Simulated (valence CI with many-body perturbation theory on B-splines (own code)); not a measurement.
Sg LXXIV: key properties

Calculated by configuration interaction combined with many-body perturbation theory (CI+MBPT): five valence electrons over a frozen Dirac-Fock core [Ar] 3d10, radial functions for each j: 9 s, 9 p, 8 d, 6 f, 3 g, 1 h, with the one-electron correlation potential Σ1, the two-electron term Σ2, the three-electron term Σ3, Breit, model QED; selected CI, second order for the rest (own B-spline code, finite nucleus).

The last digits are not significant, and no measured levels were compared; by estimate large intervals hold to a few tenths of a per cent, small ones and those within an open d or f shell to about a per cent. Among the levels kept, up to 560 cm⁻¹ of a level comes from second order outside the variational space, and about a tenth of that is noise between levels of different J, which matters for small intervals.

Levels are named by their leading jj configuration (3d3/2^4 stands for four electrons in 3d with j = 3/2), which in mixed levels can hold well under half, so a name can repeat and another be missing.

Rates and lifetimes use the calculated energies. Strong lines usually hold to 10 to 20 %, long lifetimes can be off by a factor of two.

(1) What is the ground level?

(2) Among levels below 11439 × 10³ cm⁻¹, which E1 lines absorb most strongly from the ground level?

(3) Name the longest-lived excited levels whose lifetime is computed, and their main decay.

(4) What are the static dipole polarisabilities of the lowest levels?

(5) What is the ionisation energy?

## Answers

(1) (4s^2 4p1/2^2 4p3/2) J=3/2, composition 49 % 4s²4p³ ²P° + 28 % 4s²4p³ ²D° + 23 % 4s²4p³ ⁴S°, g = 1.328.

(2) to (4s^2 4p1/2 4p3/2 4d3/2) J=5/2 at 1.263 nm, f = 0.914; to (4s^2 4p1/2 4p3/2 4d3/2) J=3/2 at 1.258 nm, f = 0.897; to (4s 4p1/2^2 4p3/2^2) J=3/2 at 1.382 nm, f = 0.376.

(3) (4s^2 4p1/2 4p3/2 4d5/2) J=9/2 at 8762.9 × 10³ cm⁻¹ lives 1.57 ns, mostly by E2 to (4s^2 4p1/2^2 4d5/2) J=5/2; (4s^2 4p1/2 4p3/2^2) J=1/2 at 5607.1 × 10³ cm⁻¹ lives 546 ps, mostly by M1 to (4s^2 4p1/2^2 4p3/2) J=3/2; (4s^2 4p1/2 4p3/2^2) J=3/2 at 5446.3 × 10³ cm⁻¹ lives 362 ps, mostly by M1 to (4s^2 4p1/2^2 4p3/2) J=3/2.

(4) (4s^2 4p1/2^2 4p3/2) J=3/2 0.00429 (tensor 0.00016) bohr³, of which the core gives 0.000352.

(5) 5681.4 eV; NIST lists 5680 ± 90 eV (theoretical).

Cost: the run behind this needed 3.1 min (wall time) on one thread of Intel Xeon 6975P-C (Granite Rapids). The host was shared, so the time is rough.
